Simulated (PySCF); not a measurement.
Ga(H)3(OH2) (GaH5O), SMILES O.[GaH3] (of its parts, which are bonded in the computed structure), neutral, multiplicity 1. The structure is a stationary point at B3LYP-D3(BJ)/def2-TZVP.

TDDFT-LC-ωPBE/def2-SVPD run with PySCF puts the lowest singlet excitations at 6.56, 6.60, 7.93, 7.96, 8.50, 8.77 eV.

What are the lowest excitation roots from ADC(2)/aug-cc-pVDZ (PySCF)? (The exact figures need the calculation; the answer reports its results.)

6.49, 6.56, 7.73, 7.76, 8.15, 8.24 eV. S1 differs by -0.06 eV (second minus first; roots are paired by order, and the bases may differ).
